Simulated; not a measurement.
Reactions of `OC(=[Se])O[SiH3]`.

Isolated molecules relaxed with PBE0-D4/def2-TZVP; ΔE leaves out vibrations. CCSD(T)/CBS adds triple-zeta CCSD(T) − MP2 to the extrapolated MP2 energy (def2 sets, frozen cores). This one scheme is used for every species, atoms too. Open shells (•) are unrestricted, without spin–orbit coupling. Spin–orbit coupling would lower the free atoms: a little for C, O, Si; clearly for Se. Bonds to Mg, Se are less sure, by a few kJ/mol each and by 10 to 20 or more in all where they break to atoms, as the def2 sets lack core-valence functions. Scalar relativity is left out up to krypton. Each species was taken in one conformer, which may not be the lowest.

Question: Order these by ΔE at CCSD(T)/CBS, lowest first. (An estimate is asked.)
A. `OC(=[Se])O[SiH3]` + `NC(O)O` → `NC(O)O[SiH3]` + `OC(O)=[Se]`
B. `OC(=[Se])O[SiH3]` → C• + 4 H• + 2 O• + Se• + Si•
C. `OC(=[Se])O[SiH3]` + `C[O][Mg][OH]` → `C[O][Mg][O][SiH3]` + `OC(O)=[Se]`
D. `OC(=[Se])O[SiH3]` → `O=C([SeH])O[SiH3]`
E. `OC(=[Se])O[SiH3]` + `C=NC=N` → `C=N/C=N/[SiH3]` + `OC(O)=[Se]`
F. `OC(=[Se])O[SiH3]` → `OC(O)=[Se]` + `[SiH2]`

Answer: C (-9.6 kcal/mol), D (-3.6 kcal/mol), A (+0.7 kcal/mol), E (+11.3 kcal/mol), F (+76.7 kcal/mol), B (+773.0 kcal/mol).

Largest T1 diagnostic: 0.016, for `OC(=[Se])O[SiH3]`.

Wall-clock times of runs on species here (3 to 12 atoms): PBE0-D4/def2-TZVP relaxation (10 runs), 1.3 to 65 s each; PBE0-D4/def2-TZVP vibrational analysis (6 runs), 0.9 s to 2.2 min each. They ran on 2 to 4 threads of various AMD EPYC and Arm Neoverse processors (where recorded). Some hosts were shared, so the times are rough. The program was a development build.
